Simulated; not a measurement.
Final energies of [SbCl2]+ ([Cl][Sb+][Cl]) in kcal/mol relative to the state "singlet", each level at its own relaxed geometry (unnamed code in def2-TZVP with def2 ECPs; open shells unrestricted; singlets unrestricted at PBE, unrestricted at r2SCAN, unrestricted at B3LYP (VWN5), unrestricted at PBE0). An optimiser finds the nearest stationary point, so a lower structure may exist.

The multiplicity alone is fixed; the levels may sit in different spatial states of the open shells.

The structure taken as zero, at PBE0/def2-TZVP with def2 ECPs:

```xyz
3

Sb     0.6084    -0.0343     0.7463
Cl     1.0234     0.2955    -1.4424
Cl    -1.6317    -0.2611     0.6961
```
Charge +1, spin multiplicity 1.

```
state                         ends at PBE0 as   PBE  r2SCAN  B3LYP (VWN5)  PBE0
-------  ------------------------------------  ----  ------  ------------  ----
triplet  bonds of the start, bent, 117° (C2v)  58.9    57.3          59.1  58.4
singlet  bonds of the start, bent, 100° (C2v)   0.0     0.0           0.0   0.0
```

Spin–orbit coupling is left out, which matters for heavy atoms.
